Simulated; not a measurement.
Reaction (ligand exchange at a B–C bond): `BB(C)C` + CH₃OH → `BB(C)OC` + CH₄

Isolated molecules relaxed with PBE0-D4/def2-TZVP; ΔE leaves out vibrations. CCSD(T)/CBS is the MP2 limit (def2-TZVPP, def2-QZVPP) plus CCSD(T) − MP2 in def2-TZVPP, frozen cores. This one scheme is used for every species. DFT in def2-TZVPP. B3LYP here is the variant with VWN-RPA as its local correlation; programs differ in this. Each species was taken in one conformer, which may not be the lowest.

`BB(C)C`:

```xyz
12

B    -1.561   -0.030   -0.863
B    -0.115   -0.002   -0.064
C     0.944   -1.149   -0.263
C     0.246    1.172    0.920
H    -2.520   -0.616   -0.437
H    -1.727    0.535   -1.911
H     0.869   -1.719   -1.191
H     0.756   -1.862    0.555
H     1.974   -0.804   -0.131
H     0.819    1.891    0.315
H     0.913    0.859    1.729
H    -0.597    1.725    1.341
```

CH₃OH:

Z-matrix (Å, degrees):
```
C
O 1 1.409
H 1 1.097 2 112.4
H 1 1.090 2 107.0 3 -118.5
H 1 1.097 2 112.4 3 123.0
H 2 0.959 1 108.5 3 -61.6
```

`BB(C)OC`:

Z-matrix (Å, degrees):
```
C
B 1 1.577
H 1 1.094 2 113.2
H 1 1.097 2 108.9 3 -117.8
H 1 1.093 2 111.7 3 123.4
O 2 1.357 1 116.4 3 -141.0
B 2 1.685 1 119.2 3 39.7
C 6 1.408 2 121.7 1 -178.0
H 7 1.201 2 122.6 1 84.3
H 7 1.201 2 122.1 1 -90.7
H 8 1.097 6 112.0 2 -5.6
H 8 1.093 6 109.6 2 115.1
H 8 1.092 6 109.2 2 -125.9
```

CH₄:

Cartesian coordinates in Å:
```
C 0.000 0.000 0.000
H 0.891 -0.556 0.289
H 0.294 0.924 -0.498
H -0.585 0.236 0.888
H -0.600 -0.604 -0.680
```

| level | ΔE (eV) |
| --- | --- |
| PBE0 | -1.34 |
| B3LYP | -1.41 |
| HF/def2-QZVPP | -1.43 |
| MP2/CBS(def2) | -1.40 |

Problem. What does CCSD(T)/CBS give? (Estimate.)

Solution. The calculation gave: -1.40 eV. The listed levels differ from it by 0.06, -0.01, -0.03, 0.00 eV.

Largest T1 diagnostic among the species: 0.013.

CCSD(T)/CBS has its own doubt, a few kJ/mol and more with outer-core shells, so smaller differences from it don't rank the levels.

Wall times of runs on species here (5 to 13 atoms): PBE0-D4/def2-TZVPP single point (4 runs), 0.25 to 4.5 s each on 2 to 4 threads; PBE0-D4/def2-TZVP vibrational analysis (3 runs), 1.7 s to 2.4 min each on 2 threads; MP2/def2-QZVPP single point (2 runs), 22 to 42 s each on 2 to 4 threads; CCSD(T)/def2-TZVPP single point (4 runs), 0.55 s to 5.7 min each on 2 to 4 threads. They ran on Arm Neoverse N1 or Arm Neoverse V2 (where recorded). Some hosts were shared, so the times are rough. The program was a development build.
